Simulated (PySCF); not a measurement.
A GIAO shielding run with PySCF 2.14.0 with density-fitted response routines (density fitting, non-relativistic, gas phase) on `[c+]1(C)c([C@H](CC)F)c1`, [C$_{7}$H$_{10}$F]+:

```
{"job": {"kind": "nmr", "xc": "PBE0", "basis": "pcSseg-1"}, "charge": 1, "multiplicity": 1}
C     -2.523367     0.415827    -0.053194
C     -1.669469    -0.840323    -0.045476
C     -0.509455    -0.783440    -1.071687
F      0.088997    -2.011446    -1.165639
C      0.485497     0.198729    -0.692270
C      0.868251     1.485010    -0.377858
C      1.798522     0.471746    -0.265433
C      3.114362    -0.000214     0.036293
H     -1.971152     1.283579     0.298872
H     -2.909231     0.623573    -1.047965
H     -3.371165     0.270061     0.610647
H     -1.258844    -1.027484     0.948061
H     -2.270029    -1.706602    -0.327461
H     -0.916352    -0.542457    -2.067198
H      0.608094     2.516456    -0.295081
H      3.726125     0.106662    -0.867477
H      3.110746    -1.058516     0.297730
H      3.589711     0.605155     0.808721
```

Hardware: 1 thread of an Arm Neoverse V1, shared host. The job also computes population analyses, field gradients, ring-centre shieldings.

**Question.** How large is the calculation?

**Answer.** 60 electrons, 186 basis functions and 958 auxiliary functions.

**Question.** How long does it take?

**Answer.** 26 s of wall time, with 14 SCF cycles and 5 response iterations. Times on a shared host scatter by some tens of per cent.
